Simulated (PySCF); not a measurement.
Isomers of C5H7F3O.

All values: B3LYP/def2-SVPD (PySCF) at GFN2-xTB geometries, gas phase, one conformer each. Core orbitals are frozen in the response; Δα² is half the sum of the squared differences of the principal polarisabilities.

(1) Rank by polarisability anisotropy Δα, highest first.
A. `[CH2:1]=[CH:2][CH2:3][O:4][C:5]([F:6])([F:7])[CH2:8][F:9]` with C1–C2–C3–O4 135°, C2–C3–O4–C5 179°, C3–O4–C5–F6 57°, O4–C5–C8–F9 -179°
B. `[CH3:1]/[CH:2]=[CH:3]/[O:4][C:5]([F:6])([F:7])[CH2:8][F:9]` with C2–C3–O4–C5 9°, C3–O4–C5–F6 -170°, O4–C5–C8–F9 -174°
C. `[F:1][CH:2]([F:3])[C@@H:4]1[CH2:5][O:6][C@H:7]([F:8])[CH2:9]1` with F1–C2–C4–C5 -179°, C2–C4–C5–O6 -110°, C4–C5–O6–C7 13°, C5–O6–C7–F8 88°, O6–C7–C9–C4 34°
D. `[CH3:1][O:2][CH2:3][CH2:4][C:5]([F:6])=[C:7]([F:8])[F:9]` with C1–O2–C3–C4 -179°, O2–C3–C4–C5 64°, C3–C4–C5–F6 68°
E. `[CH3:1][C@@H:2]1[CH2:3][O:4][C:5]([F:6])([F:7])[C@H:8]1[F:9]` with C1–C2–C3–O4 -154°, C2–C3–O4–C5 30°, C3–O4–C5–F6 104°, O4–C5–C8–F9 -125°

(2) Rank by mean static polarisability, highest first.
A. `[CH3:1][C@@H:2]1[C@@H:3]([F:4])[C@@H:5]1[O:6][CH:7]([F:8])[F:9]` with C3–C5–O6–C7 73°, C5–O6–C7–F8 -84°
B. `[CH3:1][O:2][CH2:3][CH2:4][C:5]([F:6])=[C:7]([F:8])[F:9]` with C1–O2–C3–C4 -179°, O2–C3–C4–C5 64°, C3–C4–C5–F6 68°
C. `[CH3:1][C@@H:2]1[CH2:3][O:4][C:5]([F:6])([F:7])[C@H:8]1[F:9]` with C1–C2–C3–O4 -154°, C2–C3–O4–C5 30°, C3–O4–C5–F6 104°, O4–C5–C8–F9 -125°

## Answers

(1) A (4.59 Å³), B (3.78 Å³), D (2.65 Å³), E (1.70 Å³), C (1.25 Å³).

(2) B (10.36 Å³), A (9.70 Å³), C (9.43 Å³).

All values together:

| SMILES | μ (D) | HOMO (eV) | LUMO (eV) | α (Å³) | Δα (Å³) |
| --- | --- | --- | --- | --- | --- |
| COCCC(F)=C(F)F | 2.92 | -7.01 | 0.11 | 10.36 | 2.65 |
| C[C@@H]1[C@@H](F)[C@@H]1OC(F)F | 1.93 | -7.97 | 0.24 | 9.70 | 1.87 |
| C/C=C/OC(F)(F)CF | 3.68 | -7.14 | -0.13 | 10.18 | 3.78 |
| C=CCOC(F)(F)CF | 3.05 | -7.92 | -0.55 | 10.33 | 4.59 |
| COC1(C(F)(F)F)CC1 | 2.36 | -7.81 | 0.43 | 9.64 | 1.56 |
| FC(F)[C@@H]1CO[C@@H](F)C1 | 2.11 | -8.32 | 0.25 | 9.41 | 1.69 |
| C[C@@H]1COC(F)(F)[C@H]1F | 4.39 | -8.85 | 0.11 | 9.43 | 1.70 |
| C[C@@H]1[C@@H](F)[C@H]1OC(F)F | 3.73 | -8.05 | 0.26 | 9.78 | 2.81 |
| FC(F)[C@@H]1CO[C@H](F)C1 | 2.44 | -8.47 | 0.16 | 9.35 | 1.25 |

Conformers: `[CH3:1][O:2][CH2:3][CH2:4][C:5]([F:6])=[C:7]([F:8])[F:9]` with C1–O2–C3–C4 -179°, O2–C3–C4–C5 64°, C3–C4–C5–F6 68°; `[CH3:1][C@@H:2]1[C@@H:3]([F:4])[C@@H:5]1[O:6][CH:7]([F:8])[F:9]` with C3–C5–O6–C7 73°, C5–O6–C7–F8 -84°; `[CH3:1]/[CH:2]=[CH:3]/[O:4][C:5]([F:6])([F:7])[CH2:8][F:9]` with C2–C3–O4–C5 9°, C3–O4–C5–F6 -170°, O4–C5–C8–F9 -174°; `[CH2:1]=[CH:2][CH2:3][O:4][C:5]([F:6])([F:7])[CH2:8][F:9]` with C1–C2–C3–O4 135°, C2–C3–O4–C5 179°, C3–O4–C5–F6 57°, O4–C5–C8–F9 -179°; `[CH3:1][O:2][C:3]1([C:4]([F:5])([F:6])[F:7])[CH2:8][CH2:9]1` with C1–O2–C3–C4 70°; `[F:1][CH:2]([F:3])[C@@H:4]1[CH2:5][O:6][C@@H:7]([F:8])[CH2:9]1` with F1–C2–C4–C5 56°, C2–C4–C5–O6 -138°, C4–C5–O6–C7 -7°, C5–O6–C7–F8 -90°, O6–C7–C9–C4 -36°; `[CH3:1][C@@H:2]1[CH2:3][O:4][C:5]([F:6])([F:7])[C@H:8]1[F:9]` with C1–C2–C3–O4 -154°, C2–C3–O4–C5 30°, C3–O4–C5–F6 104°, O4–C5–C8–F9 -125°; `[CH3:1][C@@H:2]1[C@@H:3]([F:4])[C@H:5]1[O:6][CH:7]([F:8])[F:9]` with C3–C5–O6–C7 -72°, C5–O6–C7–F8 -68°; `[F:1][CH:2]([F:3])[C@@H:4]1[CH2:5][O:6][C@H:7]([F:8])[CH2:9]1` with F1–C2–C4–C5 -179°, C2–C4–C5–O6 -110°, C4–C5–O6–C7 13°, C5–O6–C7–F8 88°, O6–C7–C9–C4 34°.

Timing: 9 timed runs behind this (TDDFT B3LYP/def2-SVPD; inputs of 16 atoms) needed 1.7 to 1.9 min of wall time each (median 1.8 min), on one thread of Arm Neoverse N1 (where recorded). Some hosts were shared with other jobs.
